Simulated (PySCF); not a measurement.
Family: anions inside Si20H20. Gas-phase values, no solvent. Each species was relaxed from one start; no search for lower structures was made at this level.

Method: PBE-D3(BJ)/def2-SVPD // B3LYP-D3(BJ)/def2-SVP in PySCF. 

| species | HOMO (eV) |
|---|---|
| [Cl@Si20H20]- | [?] |
| [F@Si20H20]- | -3.22 |
| [Br@Si20H20]- | -3.25 |
| [H@Si20H20]- | -2.30 |

### Question
Fill in the missing entries.

### Answer

- [Cl@Si20H20]-, HOMO (eV): -3.24
